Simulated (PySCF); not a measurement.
This PySCF input asks for the NMR shieldings of SMILES C[C@]1(C#N)COB(O)O1, C4H6BNO3; the geometry comes from GFN2-xTB.

```python
import basis_set_exchange as bse
import numpy as np
from pyscf import gto, dft
from pyscf.prop import nmr

atoms = """
C    -1.752414    0.552690    0.147692
C    -0.446443   -0.030017   -0.397473
C    -0.687249   -0.625100   -1.705936
N    -0.871414   -1.108677   -2.724186
C     0.200959   -1.088373    0.555647
O     1.470525   -0.575059    0.870413
B     1.637567    0.635158    0.220992
O     2.730655    1.399326    0.304452
O     0.539410    0.984246   -0.520849
H    -2.111715    1.328774   -0.523685
H    -2.503490   -0.229523    0.229438
H    -1.569872    0.992290    1.125391
H    -0.381923   -1.204399    1.474824
H     0.313832   -2.062694    0.068709
H     3.427158    1.039347    0.852660
"""
names = dict.fromkeys(["C", "N", "O", "B", "H"], "pcSseg-1")
basis = {el: gto.basis.parse(bse.get_basis(n, elements=[el], fmt="nwchem")) for el, n in names.items()}
mol = gto.M(atom=atoms, basis=basis, charge=0, verbose=0)
mf = dft.RKS(mol, xc="PBE0")
mf.grids.level = 2
mf.grids.alignment = dft.numint.BLKSIZE   # the property module wants whole blocks of grid points
mf.conv_tol = 1e-9
mf.kernel()

calc = nmr.RKS(mf)   # GIAO
C = mf.mo_coeff
Co = C[:, mf.mo_occ > 0]
resp = mf.gen_response(singlet=True, hermi=2)
def vind(x):   # induced exchange potential for any number of trial vectors
    d = np.einsum("pi,xij,qj->xpq", C, 2 * x.reshape(-1, C.shape[1], Co.shape[1]), Co, optimize=True)
    return np.einsum("xpq,pi,qj->xij", resp(d - d.transpose(0, 2, 1)), C, Co, optimize=True).ravel()
mo1, _ = nmr.rhf.solve_mo1(calc, with_cphf=vind)
sigma = calc.kernel(mo1)
for i, s in enumerate(sigma):   # ppm
    w = np.linalg.eigvalsh((s + s.T) / 2)
    print("%2d %-2s iso %8.1f  s11 %8.1f  s22 %8.1f  s33 %8.1f" % (i, mol.atom_pure_symbol(i), w.mean(), *w))
```

**Question.** What does it print?

**Answer.** 
```
 0 C  iso    156.2  s11    142.5  s22    143.4  s33    182.6
 1 C  iso    113.2  s11     80.7  s22    105.7  s33    153.1
 2 C  iso     61.2  s11    -62.2  s22    -52.5  s33    298.1
 3 N  iso    -36.9  s11   -197.0  s22   -177.8  s33    264.0
 4 C  iso    106.3  s11     78.0  s22    100.6  s33    140.4
 5 O  iso    236.8  s11    130.9  s22    238.9  s33    340.6
 6 B  iso     78.3  s11     67.1  s22     70.4  s33     97.5
 7 O  iso    263.9  s11    185.5  s22    296.3  s33    310.0
 8 O  iso    203.5  s11    137.6  s22    224.7  s33    248.3
 9 H  iso     29.6  s11     25.8  s22     27.6  s33     35.2
10 H  iso     30.3  s11     26.9  s22     27.9  s33     36.1
11 H  iso     30.2  s11     26.4  s22     28.6  s33     35.6
12 H  iso     27.5  s11     23.6  s22     27.7  s33     31.2
13 H  iso     27.0  s11     23.5  s22     26.8  s33     30.7
14 H  iso     28.0  s11     20.9  s22     23.9  s33     39.3
```

These numbers come from an equivalent density-fitted implementation of the same equations, which agrees with the script to about 0.01 ppm for H and up to a few tenths of a ppm for heavy atoms, so last digits may differ.

Size and cost of the density-fitted run: 183 basis functions, 51 s wall time on 1 thread of an Arm Neoverse N1, shared host; peak memory 0.76 GiB.
